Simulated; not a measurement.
Consider the ligand exchange at the Si–Te bond: `C[SiH2][Te]B(O)O` + `OC(F)F` → `C[SiH2]OC(F)F` + `OB(O)[TeH]`.

Computed with an electronic-structure code on PBE0-D4/def2-TZVP structures; ΔE is electronic, products minus reactants. CBS: MP2 limit from def2 TZ/QZ plus the TZ coupled-cluster correction, frozen cores. DFT in def2-TZVPP. B3LYP here is the variant with VWN-RPA as its local correlation; programs differ in this. def2 core potentials past Kr. For Te outer-core shells are correlated without core-valence functions, which leaves a few kJ/mol of doubt a bond. One conformer a species, not always the lowest.

```csv
level,ΔE (eV)
ωB97X-V,-0.19
ωB97M-V,-0.19
r2SCAN,-0.18
PBE0,-0.07
B3LYP,-0.25
HF/def2-TZVPP,-0.34
CCSD/def2-TZVPP,-0.21
SCS-MP2/def2-QZVPP,-0.16
```

(1) What does CCSD(T)/CBS give? (An estimate is asked.)

Largest T1 diagnostic among the species: 0.012.

Results:

(1) The calculation gave: -0.13 eV. The listed levels differ from it by -0.06, -0.06, -0.05, 0.06, -0.12, -0.21, -0.08, -0.03 eV.

In def2-TZVPP, CCSD(T) changes the Hartree–Fock value by +0.16 eV (the triples alone add +0.03 eV) and MP2 changes it by +0.24 eV. The D4 term adds +0.05 eV with B3LYP and +0.03 eV with PBE0; it sums over pairs of atoms, weighted by their polarisabilities, and B3LYP, whose exchange is more repulsive, gets the larger term.

CCSD(T)/CBS has its own doubt, a few kJ/mol and more with outer-core shells, so smaller differences from it don't rank the levels.

Wall-clock times of runs on species here (6 to 13 atoms): PBE0-D4/def2-TZVPP single point (4 runs), 1.4 to 3.7 s each on 2 to 4 threads, plus one NVIDIA H100 GPU for one of the runs; PBE0-D4/def2-TZVP vibrational analysis (2 runs), 39 to 92 s each on 2 threads. They ran on AMD EPYC 7R13 or Arm Neoverse V1 (where recorded). Some hosts and some GPUs were shared with other jobs. The program was a development build.
